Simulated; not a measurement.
All-electron atom: Po64+ in [Ar] 3d2. All-electron calculation, non-relativistic Kohn-Sham, TPSS, spin-polarised, spherical densities, point nucleus; open shells are filled with parallel spins first (spin-orbit coupling, left out, can overturn this in heavy ions); meta-GGA in the generalised Kohn-Sham scheme; relativity is left out, which matters for an element this heavy. Program: a radial shooting solver on a logarithmic mesh with Libxc functionals.

Normalised radial functions P(r) = r R(r), r in bohr:

r	2p down	4s up
0.001952	0.0423	0.2676
0.0022	0.0532	0.2951
0.002461	0.0658	0.3225
0.002775	0.0826	0.3534
0.003129	0.1034	0.3859
0.003528	0.1293	0.4194
0.003946	0.1590	0.4513
0.004449	0.1979	0.4852
0.005016	0.2457	0.5181
0.005656	0.3042	0.5486
0.006377	0.3752	0.5753
0.007132	0.4549	0.5952
0.008042	0.5569	0.6090
0.009067	0.6784	0.6125
0.01022	0.8221	0.6030
0.01143	0.9781	0.5796
0.01289	1.1707	0.5360
0.01454	1.3907	0.4705
0.01639	1.6380	0.3805
0.01848	1.9110	0.2645
0.02067	2.1856	0.1328
0.0233	2.4946	-0.0316
0.02628	2.8096	-0.2151
0.02963	3.1172	-0.4092
0.03314	3.3829	-0.5890
0.03736	3.6262	-0.7642
0.04212	3.8059	-0.9014
0.0475	3.9009	-0.9775
0.05355	3.8934	-0.9697
0.0599	3.7836	-0.8700
0.06753	3.5537	-0.6543
0.07614	3.2159	-0.3298
0.08585	2.7913	0.0803
0.09603	2.3448	0.5002
0.1083	1.8498	0.9265
0.1221	1.3767	1.2484
0.1376	0.9597	1.3829
0.1552	0.6217	1.2666
0.1736	0.3851	0.9121
0.1957	0.2109	0.3026
0.2207	0.1041	-0.4504
0.2488	0.0457	-1.2026
0.2783	0.0188	-1.7649
0.3138	0.0063	-2.1016
0.3538	0.0018	-2.1142
0.3989	0.0004	-1.8421
0.4497	0.0001	-1.3997
0.503	0.0000	-0.9559
0.5672	0.0000	-0.5520
0.6395	0.0000	-0.2727
0.721	0.0000	-0.1135
0.8064	0.0000	-0.0423
0.9093	0.0000	-0.0120
1.025	0.0000	-0.0027

2p down: eigenvalue -18296.5 eV, 0 radial nodes, <r> = 0.0633 bohr, 90 % of the charge inside 0.102 bohr. 4s up (empty): eigenvalue -3984.3 eV, 3 radial nodes at r = 0.0228, 0.0840, 0.206 bohr, <r> = 0.331 bohr, 90 % of the charge inside 0.464 bohr.

Run time: the run behind this took 0.09 s (wall time) on one thread (processor not recorded).
